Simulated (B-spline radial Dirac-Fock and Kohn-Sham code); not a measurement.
The computed values come from an atomic code on a B-spline grid: independent-particle radiative and Coulomb Auger rates from relativistic LDA hole-state orbitals, with Dirac-Fock energies. Free neutral atoms.

Question: Order these holes by natural width, smallest first.
A. Rn L2 (2p1/2)
B. Bk L2 (2p1/2)
C. Re K (1s)
D. Lu M5 (3d5/2)
E. Fe L3 (2p3/2)

Answer: E (0.424 eV), D (1.58 eV), A (6.85 eV), B (11.2 eV), C (41.0 eV).
